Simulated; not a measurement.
Species: No74+. Configuration: [Ar] 3d9 7f1 (not the ground configuration). Calculated with a radial shooting solver on a logarithmic mesh with Libxc functionals: scalar-relativistic Kohn-Sham, BLYP, spin-polarised, spherical densities, point nucleus; open shells are filled with parallel spins first (spin-orbit coupling, left out, can overturn this in heavy ions).

Normalised radial functions P(r) = r R(r), r in bohr:

r,3s up,3p up,3p down
0.000973,0.7910,0.0315,0.0315
0.001277,0.9085,0.0480,0.0480
0.001676,1.0285,0.0731,0.0731
0.002218,1.1443,0.1123,0.1123
0.002911,1.2335,0.1695,0.1695
0.003821,1.2761,0.2540,0.2539
0.005016,1.2403,0.3763,0.3762
0.006584,1.0865,0.5484,0.5482
0.008642,0.7745,0.7804,0.7801
0.01134,0.2775,1.0734,1.0730
0.01489,-0.3892,1.4065,1.4060
0.01954,-1.1306,1.7171,1.7164
0.02565,-1.7380,1.8821,1.8813
0.03367,-1.8992,1.7201,1.7192
0.04455,-1.2827,1.0205,1.0197
0.05848,0.1231,-0.2151,-0.2155
0.07676,1.8678,-1.7120,-1.7118
0.1007,3.0767,-2.8456,-2.8450
0.1322,3.0608,-3.0057,-3.0056
0.1736,2.0093,-2.1730,-2.1736
0.2278,0.8373,-1.0345,-1.0353
0.2991,0.2010,-0.2960,-0.2962
0.3925,0.0242,-0.0449,-0.0446
0.5152,0.0012,-0.0030,-0.0030
0.6817,0.0000,-0.0001,-0.0001
0.8948,0.0000,0.0000,0.0000
1.175,0.0000,0.0000,0.0000
1.542,0.0000,0.0000,0.0000
2.024,0.0000,0.0000,0.0000
2.656,0.0000,0.0000,0.0000

3s up: eigenvalue -12682.9 eV, 2 radial nodes at r = 0.0128, 0.0573 bohr, <r> = 0.123 bohr, 90 % of the charge inside 0.181 bohr. 3p up: eigenvalue -11007.2 eV, 1 radial node at r = 0.0561 bohr, <r> = 0.129 bohr, 90 % of the charge inside 0.192 bohr. 3p down: eigenvalue -10999.7 eV, 1 radial node at r = 0.0561 bohr, <r> = 0.129 bohr, 90 % of the charge inside 0.192 bohr.

The calculation behind this took 0.18 s of wall time on one thread (processor not recorded).
